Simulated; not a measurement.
Harmonic frequencies (cm⁻¹) at PBE0-D4/def2-TZVP from the program: 104, 132, 241, 256, 515, 642, 679, 952, 976, 1040, 1217, 1258, 1409, 1450, 1494, 1499, 3038, 3052, 3091, 3100, 3121.

Each molecule was computed in one conformer, which needn't be the lowest.

Which molecule is it?
A. `C[CH2][Zn][F]`
B. `C[O][Zn][Cl]`
C. `C[S][Zn][NH2]`
D. `[NH2][Zn][O][SiH3]`

A.

Wall times of runs on species here: PBE0-D4/def2-TZVP vibrational analysis (4 runs), 68 s to 2 min each. They ran on 4 threads of AMD EPYC 7R43 or Arm Neoverse V1. Shared hosts; development build.
